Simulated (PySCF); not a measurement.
This PySCF input asks for the NMR shieldings of `InChI=1S/C6H5.CH3.Ga.H3N.H/c1-2-4-6-5-3-1;;;;/h1-5H;1H3;;1H3;`; the geometry comes from PBE0-D3(BJ)/def2-SVP.

```python
import basis_set_exchange as bse
import numpy as np
from pyscf import gto, dft
from pyscf.prop import nmr

atoms = """
C    -2.634099    1.473279    0.316205
Ga   -1.486830   -0.010806    0.966917
N    -1.965119   -1.529844   -0.498792
C     0.449032    0.067380    0.511142
C     0.945437    0.988843   -0.426086
C     2.289458    1.003312   -0.802739
C     3.179425    0.086347   -0.244421
C     2.715923   -0.836513    0.692561
C     1.369867   -0.839885    1.062214
H    -3.706875    1.231335    0.384314
H    -2.469944    2.378599    0.923078
H    -2.413798    1.744564   -0.730032
H    -1.870335   -0.813256    2.280053
H    -2.923005   -1.876182   -0.454541
H    -1.806632   -1.156169   -1.434532
H    -1.335166   -2.323188   -0.380101
H     0.266716    1.722892   -0.874250
H     2.646282    1.734975   -1.533118
H     4.233397    0.094232   -0.534576
H     3.408999   -1.553251    1.142164
H     1.030422   -1.566003    1.809587
"""
names = dict.fromkeys(["C", "Ga", "N", "H"], "pcSseg-1")
basis = {el: gto.basis.parse(bse.get_basis(n, elements=[el], fmt="nwchem")) for el, n in names.items()}
mol = gto.M(atom=atoms, basis=basis, charge=0, verbose=0)
mf = dft.RKS(mol, xc="HYB_GGA_XC_WB97X_D")
mf.grids.level = 2
mf.grids.alignment = dft.numint.BLKSIZE   # the property module wants whole blocks of grid points
mf.conv_tol = 1e-9
mf.kernel()

calc = nmr.RKS(mf)   # GIAO
C = mf.mo_coeff
Co = C[:, mf.mo_occ > 0]
resp = mf.gen_response(singlet=True, hermi=2)
def vind(x):   # induced exchange potential for any number of trial vectors
    d = np.einsum("pi,xij,qj->xpq", C, 2 * x.reshape(-1, C.shape[1], Co.shape[1]), Co, optimize=True)
    return np.einsum("xpq,pi,qj->xij", resp(d - d.transpose(0, 2, 1)), C, Co, optimize=True).ravel()
mo1, _ = nmr.rhf.solve_mo1(calc, with_cphf=vind)
sigma = calc.kernel(mo1)
for i, s in enumerate(sigma):   # ppm
    w = np.linalg.eigvalsh((s + s.T) / 2)
    print("%2d %-2s iso %8.1f  s11 %8.1f  s22 %8.1f  s33 %8.1f" % (i, mol.atom_pure_symbol(i), w.mean(), *w))
```

**Question.** What does it print?

**Answer.** 
```
 0 C  iso    196.6  s11    191.9  s22    193.1  s33    204.8
 1 Ga iso   1427.8  s11   1320.4  s22   1389.3  s33   1573.6
 2 N  iso    232.1  s11    220.1  s22    234.0  s33    242.2
 3 C  iso     29.2  s11    -59.1  s22    -51.1  s33    197.6
 4 C  iso     42.0  s11    -80.3  s22     38.1  s33    168.1
 5 C  iso     50.5  s11    -65.9  s22     43.5  s33    173.9
 6 C  iso     50.3  s11    -63.1  s22     38.7  s33    175.4
 7 C  iso     50.2  s11    -66.3  s22     43.1  s33    173.7
 8 C  iso     40.6  s11    -80.3  s22     37.8  s33    164.3
 9 H  iso     31.7  s11     26.6  s22     28.7  s33     39.7
10 H  iso     31.6  s11     27.0  s22     27.8  s33     39.9
11 H  iso     31.5  s11     26.4  s22     29.5  s33     38.7
12 H  iso     26.7  s11     21.2  s22     21.6  s33     37.4
13 H  iso     29.9  s11     23.4  s22     25.0  s33     41.3
14 H  iso     30.2  s11     24.3  s22     27.7  s33     38.7
15 H  iso     30.0  s11     22.8  s22     27.8  s33     39.5
16 H  iso     23.6  s11     18.6  s22     21.9  s33     30.3
17 H  iso     24.0  s11     20.5  s22     24.2  s33     27.3
18 H  iso     24.0  s11     20.6  s22     24.8  s33     26.6
19 H  iso     24.0  s11     20.6  s22     24.3  s33     27.0
20 H  iso     23.6  s11     19.2  s22     22.0  s33     29.5
```

These numbers come from an equivalent density-fitted implementation of the same equations, which agrees with the script to about 0.01 ppm for H and up to a few tenths of a ppm for heavy atoms, so last digits may differ.

**Question.** Turn these shieldings into chemical shifts. Referencing at the same level of theory: 13C (184.54 ppm) and 1H (31.38 ppm) vs TMS; GaH4- for 71Ga (1714.23 ppm); 15N (263.98 ppm) vs NH3.

**Answer.** Averaging equivalent atoms: C 3: 155.4; C 4/8: 143.3; C 6: 134.2; C 5/7: 134.2; C 0: -12.1; Ga 1: 286; N 2: 31.9; H 16/20: 7.78; H 17/19: 7.40; H 18: 7.37; H 12: 4.68; H 13/14/15: 1.32; H 9/10/11: -0.20 ppm. Experimental scales use liquid or dissolved standards, which lie at an offset from isolated NH3 (liquid NH3: subtract about 20 ppm).

Relativistic effects, spin–orbit coupling among them, are left out; they matter for Ga and for the light atoms bonded to it.

Size and cost of the density-fitted run: 237 basis functions, 64 s wall time on 1 thread of an Arm Neoverse V2, shared host; peak memory 1.4 GiB.
